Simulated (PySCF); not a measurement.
## Frontier orbitals and the lowest excitations

Species: C₃ClN₂O₃ (charge -1).
SMILES with atom numbers: `[O:1]=[C:2]([O-:3])[c:4]1[n:5][o:6][c:7]([Cl:8])[n:9]1`

Structure used (GFN2-xTB), in Å, numbered top down from 1:
```xyz
9
C3ClN2O3 angstrom
O     -2.425   -0.935   -0.953
C     -1.900    0.058   -0.465
O     -2.331    1.167   -0.179
C     -0.341   -0.136   -0.139
N      0.320   -1.230   -0.354
O      1.623   -0.988    0.062
C      1.593    0.276    0.498
Cl     3.023    0.940    1.094
N      0.452    0.854    0.410
```

Computed, not measured: TDDFT PBE0/def2-SVPD, vertical, gas phase, core orbitals frozen in the response (PySCF 2.14.0, density-fitted response routines).

Frontier orbitals with the atoms that hold most of them (Löwdin shares over 4%, at most four atoms; ? is withheld):

```tsv
orbital	ε (eV)	atoms
LUMO+2	4.06	Cl8 53%, C7 17%, O6 17%, C4 7%
LUMO+1	2.99	Cl8 75%, C7 16%
LUMO	2.52	C7 25%, N5 18%, O6 17%, N9 15%
HOMO	?	?
HOMO-1	-2.65	?
HOMO-2	-2.81	O1 44%, O3 42%, C2 13%
HOMO-3	-4.74	N5 36%, C4 15%, Cl8 14%, C7 12%
```

Question: Give the leading atoms of the HOMO-1.

Answer: O3 (bonded to C) 48%; O1 (bonded to C) 22%; C4 (bonded to C and 2 N) 14%; C2 (bonded to C and 2 O) 12%. By element: oxygen 70% or more, carbon 25% or more.

Question: Give the leading atoms of the HOMO.

Answer: O1 (bonded to C) 57%; O3 (bonded to C) 30%; C2 (bonded to C and 2 O) 7%. By element: oxygen 87% or more, carbon 7% or more.

Question: What is the HOMO energy, and the HOMO–LUMO gap?

Answer: ε(HOMO) = -2.45 eV; the gap is 4.96 eV (0.1824 hartree).

Question: The HOMO–LUMO gap is 4.96 eV. Where does the response calculation put the lowest singlet, and from which orbitals?

Answer: S1 is at 3.85 eV (f = 0.0000), 1.11 eV below the gap, made of HOMO→LUMO (95%). Without the coupling terms of the response equations the lowest excitation would equal the gap.

Question: One configuration dominates each of S1, S2, S3, S4 and S5. Which, and how do the shares of the two leading atoms of either orbital change from the occupied to the empty one?

Answer: 
- S1 (3.85 eV, f 0.0000), HOMO→LUMO (95%): O1 57% → at most 15%, O3 30% → at most 15%, C7 at most 4% → 25%, N5 at most 4% → 18%
- S2 (3.95 eV, f 0.0000), HOMO-1→LUMO (97%): O3 48% → at most 15%, O1 22% → at most 15%, C7 at most 6% → 25%, N5 at most 6% → 18%
- S3 (4.39 eV, f 0.0067), HOMO-2→LUMO (99%): O1 44% → at most 15%, O3 42% → at most 15%, C7 at most 1% → 25%, N5 at most 1% → 18%
- S4 (4.84 eV, f 0.013), HOMO→LUMO+1 (99%): O1 57% → at most 4%, O3 30% → at most 4%, Cl8 at most 4% → 75%, C7 at most 4% → 16%
- S5 (4.98 eV, f 0.0028), HOMO-1→LUMO+1 (98%): O3 48% → at most 4%, O1 22% → at most 4%, Cl8 at most 6% → 75%, C7 at most 6% → 16%

Löwdin shares depend on the basis, the more so with diffuse functions.

Hardware: an Arm Neoverse N1 with one thread (shared host). Cost: 53 s of wall time (with the writing of density and orbital grids), 0.83 GiB resident at most.
